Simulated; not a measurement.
All-electron atom: Pa65+ in [Ar] 3d8.

Method: non-relativistic Kohn-Sham, TPSS, spin-polarised, spherical densities, point nucleus; open shells are filled with parallel spins first (spin-orbit coupling, left out, can overturn this in heavy ions); meta-GGA in the generalised Kohn-Sham scheme; relativity is left out, which matters for an element this heavy; computed with a radial shooting solver on a logarithmic mesh with Libxc functionals.

Energy parts (eV):
total: -573047.39
kinetic: 573007.46
electron-nucleus: -1219391.66
Hartree: 80481.46
exchange-correlation: -7144.64

Orbitals (lengths in bohr, moments of r in powers of bohr; <r^-3> diverges for s and p1/2; r(max) is where P^2 peaks; r(90%) holds 90 % of the orbital's charge):
| orbital | occ. | eigenvalue (eV) | <r^-3> | r(max) | r(90%) | <r> |
|---|---|---|---|---|---|---|
| 1s down | 1 | -102570.1 | - | 0.01103 | 0.0295 | 0.01661 |
| 1s up | 1 | -102570.1 | - | 0.01103 | 0.0295 | 0.01661 |
| 2s up | 1 | -21212.79 | - | 0.05958 | 0.106 | 0.06930 |
| 2s down | 1 | -21200.83 | - | 0.05956 | 0.106 | 0.06927 |
| 2p up | 3 | -20675.19 | 27370 | 0.04613 | 0.0941 | 0.05844 |
| 2p down | 3 | -20666.59 | 27400 | 0.04611 | 0.0941 | 0.05842 |
| 3s up | 1 | -8138.424 | - | 0.1582 | 0.242 | 0.1673 |
| 3s down | 1 | -8127.617 | - | 0.1583 | 0.242 | 0.1674 |
| 3p up | 3 | -7895.867 | 6682 | 0.1480 | 0.234 | 0.1582 |
| 3p down | 3 | -7883.610 | 6661 | 0.1480 | 0.234 | 0.1583 |
| 3d up | 5 | -7468.103 | 1217 | 0.1148 | 0.208 | 0.1365 |
| 3d down | 3 | -7451.505 | 1215 | 0.1149 | 0.208 | 0.1366 |

The highest occupied level is 3d down at -7451.5 eV. Summed over all electrons, <r^2> = 0.4455 bohr^2, which gives a Langevin (diamagnetic) susceptibility term of -0.353 x 10^-6 cm^3/mol. The spin density at the nucleus is -10.84 e/bohr^3 (1s -0.15, 2s -28.76, 3s 18.07). Spin moment in Bohr magnetons: 2. For comparison, the ionisation energy in NIST's Atomic Spectra Database is 7510 eV (theoretical). In exact Kohn-Sham theory the highest level is minus the ionisation energy, but local and semilocal functionals leave it too shallow, through self-interaction and a potential that decays too fast; potentials with the right tail come closer. Virial ratio -V/T = 2.00007.

Time and hardware: the run behind this took 0.12 s of wall time on one thread (processor not recorded).
